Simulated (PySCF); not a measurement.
These 5 structures share the formula C8H14O. Level of theory: PBE0-D3(BJ)/def2-SVP geometry optimisation, gas phase in PySCF 2.14.0. Energies are electronic, without zero-point or thermal terms, for one conformer each. No frequencies were run at this level. Point groups hold within 0.08 Å.

**Question.** Order them by energy at this level, lowest first, and give relative energies in kJ/mol.
A. `[CH2:1]=[CH:2][O:3][C:4](=[CH2:5])[C:6]([CH3:7])([CH3:8])[CH3:9]` with C1–C2–O3–C4 149°, C2–O3–C4–C5 -22°
B. `[OH:1][CH2:2][C@@H:3]1[CH2:4][C@H:5]2[CH2:6][CH2:7][C@@H:8]1[CH2:9]2` with H–O1–C2–C3 -69°, O1–C2–C3–C4 58°
C. `[CH3:1][C@@H:2]1[CH2:3][C@:4]12[CH2:5][CH2:6][CH2:7][C@H:8]2[OH:9]` with C7–C8–O9–H 57°, C1–C2–C3–C4 -112°, C2–C3–C4–C5 113°, C3–C4–C5–C6 146°, C4–C5–C6–C7 -28°
D. `[CH2:1]=[CH:2]/[CH:3]=[C:4](/[CH3:5])[O:6][CH:7]([CH3:8])[CH3:9]` with C1–C2–C3–C4 179°, C3–C4–O6–C7 142°, C4–O6–C7–C8 169°
E. `[CH3:1][CH2:2][C@:3]12[CH2:4][CH2:5][C@H:6]([CH2:7][CH2:8]1)[O:9]2` with C1–C2–C3–C4 65°

**Answer.** E (0.0), B (9.8), C (67.0), D (131.8), A (154.0).

As drawn, the highest has a C=C bond outside aromatic rings and a quaternary carbon, which the lowest lacks. Neighbours about 10 kJ/mol apart or less (CC[C@]12CC[C@H](CC1)O2 and OC[C@@H]1C[C@H]2CC[C@@H]1C2) can change places with a better method, another conformer or zero-point energy.

```
                     SMILES      E (Eh)  E rel (kJ/mol)  dipole (D)  point group       A, B, C (MHz)
     CC[C@]12CC[C@H](CC1)O2  -387.79037             0.0        1.39           Cs    3000, 1378, 1249
OC[C@@H]1C[C@H]2CC[C@@H]1C2  -387.78663             9.8        1.44           C1    3182, 1288, 1230
  C[C@@H]1C[C@]12CCC[C@H]2O  -387.76485            67.0        1.53           C1    2374, 1426, 1041
          C=C/C=C(/C)OC(C)C  -387.74017           131.8        2.50           C1  2388, 933.7, 788.7
          C=COC(=C)C(C)(C)C  -387.73173           154.0        0.63           C1   2875, 1019, 914.7
```

**Question.** As an exercise, what shares would exp(−E/RT) give at 298.15 K from these electronic energies alone (no entropy, no degeneracies)?

**Answer.** RT = 2.479 kJ/mol: CC[C@]12CC[C@H](CC1)O2 98.1 %, OC[C@@H]1C[C@H]2CC[C@@H]1C2 1.9 %, C[C@@H]1C[C@]12CCC[C@H]2O under 0.1 %, C=C/C=C(/C)OC(C)C under 0.1 %, C=COC(=C)C(C)(C)C under 0.1 %.

Time and hardware: 5 timed runs behind this (PBE0-D3(BJ)/def2-SVP geometry optimisation; inputs of 23 atoms) took 66 s to 5.7 min of wall time each (median 2.1 min), on one thread of Arm Neoverse V1 or Arm Neoverse V2 (where recorded). Some hosts were shared, so the times are rough.
